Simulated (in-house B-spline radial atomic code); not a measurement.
RPA and G0W0 for Fr⁺, [Xe] 4f14 5d10 6s2 6p6, as one setting changes: the radius of a hard wall (bohr). Start: Hartree-Fock. A dash marks a level of low quasi-particle weight. Computed with a B-spline radial code for spherical atoms: all electrons, scalar-relativistic (spin-free one-electron X2C), finite nucleus, each spin shell either full or empty, empty states to l = 9 with an (l + 1/2)⁻⁴ tail; G0W0 by contour deformation at full frequency.

Without the two-electron picture change, the correlation of inner shells comes somewhat too large for so heavy an element.

Spin-orbit coupling, left out, splits p levels strongly here.

```
radius of a hard wall (bohr)  mean-field level (eV)  G0W0 level (eV)  RPA correlation (Eh)
                           2                  76.61         6p 74.92               -7.6187
                         2.5                 15.997        6p 14.609               -7.4298
                           3                      ?                ?                     ?
                         3.5                -14.309       6p -15.439               -7.3074
                           4                -18.312       6p -19.355               -7.2854
                           5                -21.109       6p -22.013               -7.2683
                           6                -21.739       6p -22.561               -7.2635
                           8                      ?                ?                     ?
                          12                -21.897       6p -22.671                -7.259
```

Problem. What belongs in the row for 3?

Solution. mean-field level (eV): -5.465; G0W0 level (eV): 6p -6.700; RPA correlation (Eh): -7.3491.

Problem. What belongs in the row for 8?

Solution. mean-field level (eV): -21.893; G0W0 level (eV): 6p -22.671; RPA correlation (Eh): -7.2608.

Cost: 8 timed runs behind this took 6.7 to 9.4 s of wall time each (median 7.2 s), on one thread of Arm Neoverse N1. The hosts were shared, so the times are rough.
